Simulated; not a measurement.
This geometry of ClH₃Sn (5 atoms, charge 0, multiplicity 1) is a first-order saddle point.

Method: RKS r2SCANh/def2-SVP.

```xyz
5
Properties=species:S:1:pos:R:3
Sn 0.252 0.000 -0.456
Cl 1.307 0.000 2.007
H 1.844 0.000 0.402
H -0.805 1.361 -0.342
H -0.805 -1.361 -0.342
```

(1) Which two structures does it join? (They come from a converged band through this point; their orientation in space is the band's.)

(2) How far does it lie above each of them?

## Answers

(1) Bonds broken: Sn1–H3. Bonds formed: Cl2–H3.

First end point:

```xyz
5
Properties=species:S:1:pos:R:3
Sn 0.325 0.000 0.071
Cl 0.727 0.000 2.396
H 1.860 0.000 -0.668
H -0.560 1.417 -0.266
H -0.560 -1.417 -0.266
```

Last end point:

```xyz
5
Properties=species:S:1:pos:R:3
Sn -0.187 0.000 -0.921
Cl 1.513 0.000 1.456
H 2.653 0.000 0.856
H -1.093 1.260 -0.061
H -1.093 -1.260 -0.061
```

(2) 45.3 kcal/mol above the first and 12.3 kcal/mol above the second. This is the barrier of this one path; another mechanism may lie lower. The orbitals stay closed-shell, which can raise the energy where a bond breaks towards radicals; this wasn't checked here.

Run time: 100 s on 1 thread of Intel(R) Xeon(R) 6975P-C (Granite Rapids), with other jobs on the host, peak memory 0.15 GiB.
